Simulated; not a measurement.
C$_{4}$H$_{5}$F$_{3}$, SMILES `FC1CC(F)(F)C1`. Total charge 0; spin multiplicity 1.

Cartesian coordinates in Å:
```
F -1.824 -1.191 0.533
C -0.918 -0.162 0.540
C 0.546 -0.575 0.749
C 0.896 0.371 -0.395
F 1.328 1.579 0.053
F 1.804 -0.059 -1.295
C -0.562 0.410 -0.840
H -1.268 0.590 1.250
H 0.690 -1.612 0.441
H 1.017 -0.389 1.712
H -0.967 1.376 -1.134
H -0.742 -0.338 -1.613
```

(1) List the harmonic frequencies (cm⁻¹, unscaled) at PBE0-D4/def2-TZVP. (An estimate is asked.)

(2) Is this a minimum?

(3) Give the ideal-gas thermochemistry at 298.15 K and 1 bar (rigid rotor, harmonic oscillator; point group Cs, symmetry number 1).

Results:

(1) The program gave: 85, 312, 338, 343, 438, 475, 530, 638, 787, 802, 927, 966, 990, 1043, 1072, 1184, 1189, 1208, 1223, 1283, 1302, 1345, 1393, 1436, 1472, 3103, 3106, 3109, 3177, 3178.

(2) Yes, all 30 modes are real.

(3) Zero-point energy 230.0 kJ/mol; H(298) − E = 248.5 kJ/mol; entropy 329.2 J/(mol·K), of which translation 167.5, rotation 114.5, vibration 47.1; G(298) − E = 150.3 kJ/mol. Modes under 100 cm⁻¹ are hindered rotations or soft bends, so the harmonic entropy is rough.

Wall-clock times of runs on this molecule (12 atoms): PBE0-D4/def2-TZVP relaxation, 36 s; PBE0-D4/def2-TZVP vibrational analysis, 4.2 min. They ran on 4 threads of Intel Xeon Platinum 8259CL. The hosts were shared with other jobs. The program was a development build.
